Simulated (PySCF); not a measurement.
Cl₂Ni (SMILES [Cl][Ni][Cl]), triplet (typed; the unrestricted solution is spin-contaminated), at a GFN2-xTB geometry (such geometries of metal compounds can be far from the true shape), with bond 3-1 at 1.25 times its length.

PySCF was given this input:
```python
from pyscf import gto, scf, dft

mol = gto.Mole()
mol.atom = '''
    Ni    0.000000    0.000000    0.000000
    Cl    0.000000    0.000000    1.934826
    Cl    0.000000    0.000000   -2.418532
'''
mol.basis = 'sto-3g'
mol.charge = 0
mol.spin = 2
mol.verbose = 4
mol.build()

mf = dft.UKS(mol)
mf.xc = 'pbe'
mf.kernel()
mo_i, mo_e, stable_i, stable_e = mf.stability(internal=True, external=False, return_status=True, nroots=6, tol=1e-6)
print('internally stable:', stable_i, ' externally stable:', stable_e)
if not stable_i:
    umf = mf.copy()
    umf.scf_summary = {}
    umf.kernel(umf.make_rdm1(mo_i, mf.mo_occ))
```

The questions are about the first SCF solution, before the restart that follows the stability analysis.

**Question.** What is the computed Mulliken (on the basis functions themselves) charges in atom order (PBE/STO-3G (PySCF))?

**Answer.** Ni1 0.40, Cl2 -0.21, Cl3 -0.20

**Question.** What is the computed nuclear repulsion energy (PBE/STO-3G)?

**Answer.** 269.4656 Eh

**Question.** What is the computed <S^2> (PBE/STO-3G)?

**Answer.** 2.388

**Question.** Give the HOMO energy at the level PBE/STO-3G.

**Answer.** -1.90 eV

**Question.** What total energy does PBE/STO-3G give?

**Answer.** -2401.1028 Eh

These values belong to the state on which the first SCF converged. It is internally unstable and not the lowest: the restart from the stability analysis converged to a lower state at -2401.1089 Eh, with <S^2> = 2.261.
